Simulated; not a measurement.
Removal energies from the radium ion Ra3+, [Hg] 6p(1/2: 2, 3/2: 3), by Delta-SCF beside the eigenvalue of the level emptied. All-electron calculation, Dirac Kohn-Sham, PBE, spin-unpolarised, spherical densities, finite nucleus; Fermi nuclear charge, rms radius of each element as measured or else 0.836 A^(1/3) + 0.57 fm. Program: a radial shooting solver on a logarithmic mesh with Libxc functionals. Sub-shells are occupied by j as written (lower j first in brackets).

[
 {"removed from": "6p3/2", "final configuration": "[Hg] 6p(1/2: 2, 3/2: 2)", "Delta-SCF (eV)": "42.453", "-eigenvalue (eV)": "37.192"},
 {"removed from": "6p1/2", "final configuration": "[Hg] 6p(1/2: 1, 3/2: 3)", "Delta-SCF (eV)": "49.171", "-eigenvalue (eV)": "43.410"},
 {"removed from": "6s1/2", "final configuration": "[Xe] 4f14 5d10 6s1 6p(1/2: 2, 3/2: 3)", "Delta-SCF (eV)": "64.183", "-eigenvalue (eV)": "57.887"},
 {"removed from": "5d5/2", "final configuration": "[Xe] 4f14 5d(3/2: 4, 5/2: 5) 6s2 6p(1/2: 2, 3/2: 3)", "Delta-SCF (eV)": "99.629", "-eigenvalue (eV)": "90.632"}
]

Timing: 5 timed runs behind this took 0.13 to 0.14 s of wall time each (median 0.13 s), on one thread (processor not recorded).
